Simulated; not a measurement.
The gradient vanishes at this geometry of W(O)2Cl (point group C2v).

```xyz
4

W      0.1094    -0.1464     0.1121
O      1.7568    -0.4429    -0.5040
O     -0.8025    -0.8345     1.4818
Cl    -1.0637     1.4239    -1.0899
```
Charge 0, spin multiplicity 4.

Question: A frequency calculation with PBE/def2-TZVP with def2 ECPs, unrestricted follows. What does it show?

Answer: Minimum. Vibrational wavenumbers (cm⁻¹): 98, 110, 172, 285, 368, 848. At this level the state lies 73.1 kcal/mol above the end found at multiplicity 2. At this point <S²> = 3.76. Spin–orbit coupling is left out, which matters for heavy atoms.
